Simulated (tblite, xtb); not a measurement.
H₄F₄Ga₂N₂, singlet, at a GFN2-xTB geometry (such geometries of metal compounds can be far from the true shape). Base run: GFN1-xTB in xtb.

xtb was given this input:
```
$ xtb mol.xyz --gfn 1 --json

# file mol.xyz
12

Ga     1.37827249    -0.04472846    -0.00935984
Ga    -1.37827249     0.04472846     0.00935984
N      0.04647022     1.43608524    -0.01979236
H      0.06017003     2.03189541    -0.84967820
H      0.07205032     2.05415564     0.79336359
F      2.25330853    -0.05244563     1.48518667
F      2.23161052    -0.09310143    -1.51564374
N     -0.04647022    -1.43608524     0.01979236
H     -0.07205032    -2.05415564    -0.79336359
H     -0.06017003    -2.03189541     0.84967820
F     -2.23161052     0.09310143     1.51564374
F     -2.25330853     0.05244563    -1.48518667
```

Programs used: tblite, xtb; a row that names a program was run with it.

Each row names what was changed in the base input (with any setting that the change needs).

```json
[
 {"change": "base", "ΔE vs base (kJ/mol)": "0.00", "HOMO-LUMO gap (eV)": "5.65", "SCF cycles": "9"},
 {"change": "etemp = 10000", "ΔE vs base (kJ/mol)": "-36.3", "HOMO-LUMO gap (eV)": "5.67", "SCF cycles": "9"},
 {"change": "acc = 0.0001", "ΔE vs base (kJ/mol)": "0.00", "HOMO-LUMO gap (eV)": "5.65", "SCF cycles": "12"},
 {"change": "file = coord", "ΔE vs base (kJ/mol)": "0.00", "HOMO-LUMO gap (eV)": "5.65", "SCF cycles": "9"},
 {"change": "acc = 1000", "ΔE vs base (kJ/mol)": "0.00", "HOMO-LUMO gap (eV)": "5.65", "SCF cycles": "6"},
 {"change": "program = tblite; method = gfn1; option = --grad", "ΔE vs base (kJ/mol)": "0.04", "HOMO-LUMO gap (eV)": "-", "SCF cycles": "-"},
 {"change": "acc = 0.1", "ΔE vs base (kJ/mol)": "0.00", "HOMO-LUMO gap (eV)": "5.65", "SCF cycles": "10"},
 {"change": "program = tblite; method = gfn1; option = (--guess, eeq)", "ΔE vs base (kJ/mol)": "0.04", "HOMO-LUMO gap (eV)": "-", "SCF cycles": "-"},
 {"change": "program = tblite; method = gfn1; option = (--efield, 0,0,0.1)", "ΔE vs base (kJ/mol)": "-0.17", "HOMO-LUMO gap (eV)": "-", "SCF cycles": "-"}
]
```
